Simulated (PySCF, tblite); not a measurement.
Isomers of C6H8F (doublet state), one GFN2-xTB conformer each. Single-point energies are computed at B3LYP/pcH-1 (PySCF, gas phase, no added dispersion term), electronic only. GFN2-xTB treats the open shell by occupation alone, and not every SCF solution was tested for stability.

Task: Rank them by B3LYP/pcH-1 energy, lowest first (kcal/mol).
A. `[CH2:1]=[C:2]1[CH2:3][CH2:4][C:5]([F:6])[CH2:7]1` (doublet state) with C1–C2–C3–C4 157°, C2–C3–C4–C5 24°, C3–C4–C5–F6 -167°, C4–C5–C7–C2 6°
B. `[H]/[C:1]=[C:2]1\[CH2:3][CH2:4][C@@H:5]([F:6])[CH2:7]1` (doublet state) with C1–C2–C3–C4 -161°, C2–C3–C4–C5 -34°, C3–C4–C5–F6 -81°, C4–C5–C7–C2 -25°

Result: A (0.0), B (13.7).

GFN2-xTB itself gives, in the same order: 0.0, 13.9. Both levels put the same isomer lowest.

Task: What happens when harmonic zero-point energies from GFN2-xTB frequencies are added?

Result: 
| SMILES | ZPE (kcal/mol) | electronic (kcal/mol) | with ZPE (kcal/mol) |
| --- | --- | --- | --- |
| C=C1CC[C](F)C1 | 75.6 | 0.0 | 0.0 |
| [H]/[C]=C1\CC[C@@H](F)C1 | 75.8 | 13.7 | 14.0 |

The zero-point energies span 0.2 kcal/mol. The order is unchanged.

Wall-clock times with 15 atoms in the input: PySCF (2 runs), 84 to 95 s each. They ran on one thread of AMD EPYC. Each time covers all that its run computed. The hosts were shared, so the times are rough.
